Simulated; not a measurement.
Bk13+, configuration [Hg] 5f2 6p2 (the NIST ground configuration).

All-electron calculation, scalar-relativistic Kohn-Sham, LB94 model potential, spin-polarised, spherical densities, finite nucleus; open shells are filled with parallel spins first (spin-orbit coupling, left out, can overturn this in heavy ions); Fermi nuclear charge, rms radius 5.82 fm (estimated from 0.836 A^(1/3) + 0.57 fm). Program: a radial shooting solver on a logarithmic mesh with Libxc functionals.

Energy parts (eV):
| part | energy |
|---|---|
| kinetic | 1050069.13 |
| electron-nucleus | -2208771.23 |
| Hartree | 301749.03 |
(The LB94 potential has no energy functional, so no total or exchange-correlation energy is given.)

Orbitals (lengths in bohr, moments of r in powers of bohr; r(90%) holds 90 % of the orbital's charge):
| orbital | occ. | eigenvalue (eV) | <1/r> | <r> | r(90%) |
|---|---|---|---|---|---|
| 1s up | 1 | -132704.1 | 135.4 | 0.01258 | 0.0234 |
| 1s down | 1 | -132704.1 | 135.4 | 0.01258 | 0.0234 |
| 2s up | 1 | -25554.70 | 31.97 | 0.05276 | 0.0826 |
| 2s down | 1 | -25554.61 | 31.97 | 0.05276 | 0.0826 |
| 2p up | 3 | -20873.20 | 25.90 | 0.04991 | 0.0818 |
| 2p down | 3 | -20873.06 | 25.90 | 0.04991 | 0.0818 |
| 3s up | 1 | -6755.622 | 11.72 | 0.1363 | 0.200 |
| 3s down | 1 | -6755.392 | 11.72 | 0.1363 | 0.200 |
| 3p up | 3 | -5472.367 | 10.04 | 0.1417 | 0.212 |
| 3p down | 3 | -5472.111 | 10.04 | 0.1417 | 0.212 |
| 3d up | 5 | -4444.960 | 9.253 | 0.1292 | 0.200 |
| 3d down | 5 | -4444.773 | 9.253 | 0.1292 | 0.200 |
| 4s up | 1 | -1957.329 | 5.125 | 0.2937 | 0.420 |
| 4s down | 1 | -1956.890 | 5.124 | 0.2938 | 0.420 |
| 4p up | 3 | -1539.987 | 4.447 | 0.3185 | 0.459 |
| 4p down | 3 | -1539.686 | 4.445 | 0.3186 | 0.459 |
| 4d up | 5 | -1149.472 | 4.022 | 0.3291 | 0.485 |
| 4d down | 5 | -1149.221 | 4.020 | 0.3292 | 0.485 |
| 4f up | 7 | -747.4726 | 3.694 | 0.3197 | 0.491 |
| 4f down | 7 | -747.1540 | 3.693 | 0.3198 | 0.491 |
| 5s up | 1 | -630.7359 | 2.391 | 0.5945 | 0.837 |
| 5s down | 1 | -630.5024 | 2.392 | 0.5944 | 0.837 |
| 5p up | 3 | -494.9009 | 2.054 | 0.6679 | 0.945 |
| 5p down | 3 | -494.5920 | 2.054 | 0.6680 | 0.946 |
| 5d up | 5 | -359.6671 | 1.755 | 0.7574 | 1.09 |
| 5d down | 5 | -359.4103 | 1.755 | 0.7577 | 1.09 |
| 6s up | 1 | -268.0515 | 1.171 | 1.157 | 1.61 |
| 6s down | 1 | -267.7545 | 1.177 | 1.153 | 1.60 |
| 5f up | 2 | -229.4116 | 1.393 | 0.9203 | 1.36 |
| 5f down | 0 | -229.1718 | 1.394 | 0.9189 | 1.36 |
| 6p up | 2 | -223.5170 | 1.014 | 1.314 | 1.82 |
| 6p down | 0 | -222.7619 | 1.021 | 1.308 | 1.82 |

The highest occupied level is 6p up at -223.52 eV. The configuration is held as typed, so some empty levels lie below it. Summed over all electrons, <r^2> = 23.17 bohr^2, which gives a Langevin (diamagnetic) susceptibility term of -18.4 x 10^-6 cm^3/mol. Spin moment in Bohr magnetons: 4.

The run behind this needed 0.4 s of wall time on one thread (processor not recorded).
